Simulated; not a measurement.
# C5H4F2N2: where a starting geometry ends

The starting geometry of this gas-phase singlet was optimised with GFN2-xTB; its bonds are those of `FC(F)c1cnccn1`.

```xyz
13

C     0.6690   -2.0903   -0.5938
C     0.4510   -1.0081    0.4330
C    -0.4587   -1.1560    1.4768
C     0.0823    0.9064    2.2269
C     0.9920    1.0536    1.1849
F     1.1055   -3.2310   -0.0043
F    -0.4963   -2.4110   -1.2093
N    -0.6364   -0.1951    2.3675
N     1.1727    0.0956    0.2910
H     1.3985   -1.7892   -1.3591
H    -1.0498   -2.0527    1.5972
H    -0.0778    1.6802    2.9644
H     1.5877    1.9457    1.0556
```

Q: Predict what it relaxes into with PBE-D3(BJ)/def2-SVP.

A: It keeps its bonds, and is `FC(F)c1cnccn1`.

The energy falls by 0.11 eV over 18 steps:

```
step  E − E(last) (eV)
   1             0.106
   3             0.002
   5             0.001
   7             0.001
   9             0.001
  10             0.001
  12             0.001
  14             0.001
  16             0.001
  18             0.000
```

Final geometry (Å):

```yaml
atoms:
  - { symbol: C, position_ang: [0.6665, -2.1113, -0.6009] }
  - { symbol: C, position_ang: [0.4410, -1.0027, 0.4046] }
  - { symbol: C, position_ang: [-0.5181, -1.1333, 1.4299] }
  - { symbol: C, position_ang: [0.0835, 0.9095, 2.2401] }
  - { symbol: C, position_ang: [1.0326, 1.0442, 1.2118] }
  - { symbol: F, position_ang: [1.3206, -3.1538, -0.0010] }
  - { symbol: F, position_ang: [-0.5331, -2.5883, -1.0536] }
  - { symbol: N, position_ang: [-0.6966, -0.1780, 2.3515] }
  - { symbol: N, position_ang: [1.2157, 0.0858, 0.2908] }
  - { symbol: H, position_ang: [1.2733, -1.7480, -1.4601] }
  - { symbol: H, position_ang: [-1.1544, -2.0329, 1.4933] }
  - { symbol: H, position_ang: [-0.0496, 1.7065, 2.9930] }
  - { symbol: H, position_ang: [1.6585, 1.9503, 1.1315] }
```

No frequencies were run, so the end isn't proven a minimum. Run with an electronic-structure code, 40 s on 4 threads of Arm Neoverse V1, on a shared host.
